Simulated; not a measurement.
Species: No V. Configuration: [Rn] 5f12.

All-electron calculation, Dirac Kohn-Sham, BLYP, spin-unpolarised, spherical densities, point nucleus; open shells fill j = l - 1/2 first. Program: a radial shooting solver on a logarithmic mesh with Libxc functionals.

Energy parts (eV):
total: -1001658.59
kinetic: 1320815.30
electron-nucleus: -2669524.14
Hartree: 362941.10
exchange-correlation: -15890.84

Orbitals (lengths in bohr, moments of r in powers of bohr; <r^-3> diverges for s and p1/2):
| orbital | occ. | eigenvalue (eV) | <r^-3> | small-component weight |
|---|---|---|---|---|
| 1s1/2 | 2 | -150060.1 | - | 1.64e-01 |
| 2s1/2 | 2 | -29228.73 | - | 3.95e-02 |
| 2p1/2 | 2 | -28253.62 | - | 3.96e-02 |
| 2p3/2 | 4 | -21752.43 | 51760 | 3.18e-02 |
| 3s1/2 | 2 | -7643.499 | - | 1.37e-02 |
| 3p1/2 | 2 | -7204.879 | - | 1.37e-02 |
| 3p3/2 | 4 | -5666.516 | 13450 | 1.14e-02 |
| 3d3/2 | 4 | -5010.498 | 2418 | 1.13e-02 |
| 3d5/2 | 6 | -4720.493 | 1739 | 1.07e-02 |
| 4s1/2 | 2 | -2092.191 | - | 5.18e-03 |
| 4p1/2 | 2 | -1889.695 | - | 5.07e-03 |
| 4p3/2 | 4 | -1468.310 | 3756 | 4.18e-03 |
| 4d3/2 | 4 | -1158.861 | 648.3 | 3.96e-03 |
| 4d5/2 | 6 | -1085.175 | 451.5 | 3.76e-03 |
| 4f5/2 | 6 | -677.3779 | 118.3 | 3.42e-03 |
| 4f7/2 | 8 | -656.6643 | 109.0 | 3.34e-03 |
| 5s1/2 | 2 | -521.4099 | - | 1.83e-03 |
| 5p1/2 | 2 | -437.1997 | - | 1.72e-03 |
| 5p3/2 | 4 | -325.8632 | 985.6 | 1.38e-03 |
| 5d3/2 | 4 | -205.1025 | 147.3 | 1.15e-03 |
| 5d5/2 | 6 | -188.7280 | 100.5 | 1.08e-03 |
| 5f5/2 | 6 | -54.5826 | 15.48 | 6.33e-04 |
| 5f7/2 | 6 | -51.9978 | 13.87 | 6.04e-04 |
| 6s1/2 | 2 | -109.9245 | - | 4.63e-04 |
| 6p1/2 | 2 | -83.8520 | - | 3.81e-04 |
| 6p3/2 | 4 | -64.9899 | 157.4 | 2.70e-04 |

The highest occupied level is 5f7/2 at -51.998 eV. Summed over all electrons, <r^2> = 43.75 bohr^2, which gives a Langevin (diamagnetic) susceptibility term of -34.7 x 10^-6 cm^3/mol. The density falls to 0.001 e/bohr^3 at r = 3.13 bohr. For comparison, the ionisation energy in NIST's Atomic Spectra Database is 60 eV (theoretical). In exact Kohn-Sham theory the highest level is minus the ionisation energy, but local and semilocal functionals leave it too shallow, through self-interaction and a potential that decays too fast; potentials with the right tail come closer.

Beside tabulated values, note that spin-unpolarised runs miss the spin-polarisation part of the exchange energy of open shells.

Cost: the calculation behind this took 0.2 s (wall time) on one thread (processor not recorded).
